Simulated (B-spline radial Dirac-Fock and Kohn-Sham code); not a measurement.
Dipole and non-dipole photoemission parameters of Lr³⁺ 4p3/2

System: Lr³⁺ in the configuration 1s2 2s2 2p6 3s2 3p6 3d10 4s2 4p6 4d10 4f14 5s2 5p6 5d10 5f14 6s2 6p6; threshold 1528.8 eV (orbital energy of the model). Level of theory: Dirac-Hartree-Slater photoionisation with a Latter tail; cross sections with all multipoles, angular parameters from the dipole term and its interference with E2; a radial finite-basis atomic code.

For linearly polarised light dσ/dΩ = σ/(4π) [1 + β P₂(cos θ) + (δ + γ cos²θ) sin θ cos φ], with θ from the polarisation vector and φ the angle between the beam and the projection of the electron momentum on the plane normal to the polarisation.

```
hν (eV)  σ (kb)      β       γ       δ
   1790    98.7  0.216   0.083   0.176
   2290    71.7  0.796   0.423   0.069
   2630    59.0  0.990   0.437   0.037
 2984.4    48.9  1.128   0.396   0.018
 5414.7    17.8  1.520   0.024  -0.001
   6670    12.1  1.601  -0.049   0.006
 9251.7    6.25  1.692  -0.011   0.023
  12000       ?      ?       ?       ?
  12900    3.05  1.750   0.242   0.039
```

Problem. Give the values at 12000 eV.

Solution. σ = 3.58 kb, β = 1.740, γ = 0.169, δ = 0.036.

Values without a named source are computed, but for edge energies of neutral atoms, which are taken from tables.
